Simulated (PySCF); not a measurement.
BBr2H2N. Atoms are numbered in the order given.

```xyz
6

B      0.0000     0.0000    -0.6449
Br     0.0000     1.6769     0.3227
Br     0.0000    -1.6769     0.3227
N      0.0000     0.0000    -2.0310
H      0.0000    -0.8554    -2.5746
H      0.0000     0.8554    -2.5746
```
Charge 0, spin multiplicity 1.

The structure is a stationary point at B3LYP-D3(BJ)/def2-SVP. One conformer was computed; it need not be the lowest.

These are HF/def2-TZVP in PySCF values and carry that method's errors.

Atomic charges (e):

```tsv
atom	meta-Löwdin	Mulliken	IAO	Löwdin
B1	0.24	0.29	0.21	-1.34
Br2	-0.13	-0.16	-0.09	0.46
Br3	-0.13	-0.16	-0.09	0.46
N4	-0.49	-0.51	-0.61	0.03
H5	0.26	0.27	0.29	0.19
H6	0.26	0.27	0.29	0.19
```

Computed Mayer and Wiberg (Löwdin basis) orders of the bonds:
| bond | Mayer | Wiberg |
|---|---|---|
| B1–Br2 | 1.19 | 1.97 |
| B1–Br3 | 1.19 | 1.97 |
| B1–N4 | 1.41 | 1.92 |
| N4–H5 | 0.90 | 0.89 |
| N4–H6 | 0.90 | 0.89 |
